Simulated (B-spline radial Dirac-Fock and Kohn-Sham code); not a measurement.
These are calculated numbers from a radial finite-basis atomic code; the model is Dirac-Fock energy differences between relaxed states, corrected for Breit and QED terms. Free neutral atoms.

Task: Order these X-ray lines by photon energy, lowest first.
A. Tc Lβ3
B. Ac Mζ2
C. Rn Mζ1
D. Rh Lη
E. Sb Lβ1
F. Tc Lβ6

Result: C (2089.1 eV), B (2250.4 eV), D (2517.1 eV), F (2604.4 eV), A (2619.3 eV), E (3844.6 eV).
